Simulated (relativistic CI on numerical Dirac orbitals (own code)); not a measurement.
Electric-dipole transitions in Mt57+

Method of calculation: Dirac-Coulomb-Breit CI, KLI orbitals optimised for each configuration, a model potential for QED, unscaled Slater integrals (own radial code, finite nucleus).

Configuration list (outside the closed core [Ar] 3d10): 4s2 4p6 4d10 4f6, 4s2 4p6 4d9 4f7, 4s2 4p6 4d10 4f5 5s, 4s2 4p5 4d10 4f7, 4s2 4p6 4d10 4f4 5s2, 4s2 4p6 4d10 4f5 5p, 4s 4p6 4d10 4f7, 4p6 4d10 4f8, 4s2 4p6 4d10 4f5 6s, 4s2 4p5 4d10 4f5 5s2, 4s2 4p6 4d10 4f5 7s. Levels of other configurations are missing.

```
λ vac (Å)                      Lower                        Upper   A (s⁻¹)        gf  Branching (%)
   24.804  4s2 4p6 4d10 4f6 3P_0 [1]  4s2 4p6 4d9 4f7 3D°_1 [354]  2.20e+11  6.08e-02           95.1
   25.194  4s2 4p6 4d10 4f6 3P_0 [1]  4s2 4p6 4d9 4f7 3D°_1 [334]  5.84e+12  1.67e+00           99.4
   25.318  4s2 4p6 4d10 4f6 3P_0 [1]  4s2 4p6 4d9 4f7 3D°_1 [329]  9.59e+11  2.77e-01           97.4
   25.785  4s2 4p6 4d10 4f6 5D_1 [2]  4s2 4p6 4d9 4f7 5P°_2 [380]  1.97e+11  9.82e-02           82.8
   26.038  4s2 4p6 4d10 4f6 3H_6 [3]  4s2 4p6 4d9 4f7 3G°_5 [399]  1.33e+12  1.49e+00           77.9
   26.086  4s2 4p6 4d10 4f6 5D_1 [2]  4s2 4p6 4d9 4f7 3D°_2 [365]  5.51e+11  2.81e-01           89.8
   26.171  4s2 4p6 4d10 4f6 5D_1 [2]  4s2 4p6 4d9 4f7 3F°_2 [360]  1.09e+12  5.58e-01           88.6
   26.218  4s2 4p6 4d10 4f6 3H_6 [3]  4s2 4p6 4d9 4f7 3I°_7 [385]  2.68e+11  4.14e-01           97.6
   26.306  4s2 4p6 4d10 4f6 5D_2 [4]  4s2 4p6 4d9 4f7 3F°_3 [383]  1.02e+12  7.44e-01           67.1
   26.442  4s2 4p6 4d10 4f6 3G_4 [6]  4s2 4p6 4d9 4f7 3G°_5 [399]  1.44e+11  1.66e-01            8.4
   26.467  4s2 4p6 4d10 4f6 3H_5 [7]  4s2 4p6 4d9 4f7 3G°_5 [399]  2.11e+11  2.44e-01           12.3
   26.518  4s2 4p6 4d10 4f6 3F_3 [5]  4s2 4p6 4d9 4f7 3F°_3 [383]  3.68e+11  2.72e-01           24.1
   26.623  4s2 4p6 4d10 4f6 3H_6 [3]  4s2 4p6 4d9 4f7 3I°_7 [366]  4.32e+11  6.89e-01           98.1
   26.649  4s2 4p6 4d10 4f6 5D_1 [2]  4s2 4p6 4d9 4f7 3F°_2 [348]  1.93e+11  1.02e-01           75.6
   26.683  4s2 4p6 4d10 4f6 3G_4 [6]  4s2 4p6 4d9 4f7 3F°_3 [383]  1.22e+11  9.12e-02            8.0
   26.934  4s2 4p6 4d10 4f6 5D_2 [4]  4s2 4p6 4d9 4f7 3G°_3 [359]  9.20e+10  7.01e-02           68.3
   26.986  4s2 4p6 4d10 4f6 3H_6 [3]  4s2 4p6 4d9 4f7 5I°_7 [355]  5.52e+10  9.04e-02           82.4
   27.095  4s2 4p6 4d10 4f6 3G_4 [6]  4s2 4p6 4d9 4f7 3H°_5 [362]  7.11e+10  8.60e-02           72.5
   27.516  4s2 4p6 4d10 4f6 3H_5 [7]  4s2 4p6 4d9 4f7 3H°_6 [351]  5.24e+10  7.73e-02           86.5
   27.773  4s2 4p6 4d10 4f6 3H_5 [7]  4s2 4p6 4d9 4f7 3H°_6 [344]  9.17e+10  1.38e-01           84.1
```

Terms are leading LS components. Brackets give the number of a level in order of energy, since labels repeat. The list gives strong lines, with weight on those to low levels, without lines whose two gauges differ by over a factor of 2.5, among the lowest 400 of 9909 levels, so that lines to higher ones, which can be the strongest, are missing. Levels whose partners in the same complex of configurations lie outside the list can be far off, and so can their lines. Rates are taken at the computed energies, electric ones in the length gauge.

At this charge energies of transitions that change n are usually good to better than 1 %, and those within a shell (Δn = 0) to a few per cent.

LS names give the leading component of a level, which can be under half, so a name can repeat, a term be missing and a line seem to break the LS rules.

Run time: the run behind this took 17 s of wall time on one thread (processor not recorded).
